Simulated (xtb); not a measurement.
C3H8OSi, SMILES OC1([SiH3])CC1. All values are semi-empirical tight-binding results from xtb (GFN2-xTB unless named), good for trends rather than for accurate numbers. Geometry: GFN2-xTB. The structure was generated by enumeration, and PubChem lists no compound with its InChIKey, so it may never have been made. Other conformers were not sampled.

Optimised geometry:

Bonds (Å): O1–C2 1.413, O1–H6 0.963, C2–Si3 1.893, C2–C4 1.502, C2–C5 1.508, Si3–H7 1.463, Si3–H8 1.468, Si3–H9 1.460, C4–C5 1.496, C4–H10 1.079, C4–H11 1.079, C5–H12 1.080, C5–H13 1.081. Angles (°): C2–O1–H6 108.8, O1–C2–Si3 112.8, O1–C2–C4 114.4, O1–C2–C5 116.8, Si3–C2–C4 121.4, Si3–C2–C5 122.0, C4–C2–C5 59.6, C2–Si3–H7 108.6, C2–Si3–H8 107.2, C2–Si3–H9 108.9, H7–Si3–H8 110.3, H7–Si3–H9 111.6, H8–Si3–H9 110.1, C2–C4–C5 60.4, C2–C4–H10 118.5, C2–C4–H11 116.8, C5–C4–H10 118.9, C5–C4–H11 117.7, H10–C4–H11 114.2, C2–C5–C4 60.0, C2–C5–H12 118.4, C2–C5–H13 117.6, C4–C5–H12 118.7, C4–C5–H13 117.6, H12–C5–H13 114.1.
Charge 0, spin multiplicity 1.

Task: Estimate the properties. (An estimate is asked for; the answer gives what the named calculation found.)

Result: 
```yaml
orbital_gap: 5.29 eV
dipole_moment: 1.56 D
zero_point_energy: 61.0 kcal/mol
G − E(el) at 298.15 K (modified RRHO): 42.0 kcal/mol
static polarisability (D4 model): 67.4 bohr³
solvation energy, GFN2-xTB/ALPB(water): -3.3 kcal/mol
solvation energy, GFN2-xTB/ALPB(dmf): -6.5 kcal/mol
```

Task: Give the atomic charges and the Wiberg bond orders between heavy atoms. (Estimate from the structure and the level; the computed values follow.)

Result: charges (e) O1 -0.45, C2 0.03, Si3 0.44, C4 -0.07, C5 -0.08, H6 0.28, H7 -0.10, H8 -0.10, H9 -0.08, H10 0.02, H11 0.05, H12 0.02, H13 0.04. Bond orders O1–C2 0.99, C2–Si3 0.86, C2–C4 0.97, C2–C5 0.96, C4–C5 0.98.
